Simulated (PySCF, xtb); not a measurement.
Ga(H)2(OH)(MeCN) (C2H6GaNO), SMILES CC#N.[OH][GaH2] (of its parts, which are bonded in the computed structure), neutral, multiplicity 1.

GFN2-xTB run with xtb 6.7.1 at its own geometry gives an orbital gap of 3.11 eV and a dipole moment of 7.14 D.

Coordinates come from a PBE-D3(BJ)/def2-SVP optimisation. The structure was generated by enumeration; whether it is a known compound was not checked.

### Question
What does PySCF with PBE/def2-TZVP give? (Estimate from the structure and the level; the computed values follow.)

### Answer
gap 4.14 eV (levels -5.82 and -1.68 eV), dipole 7.37 D.
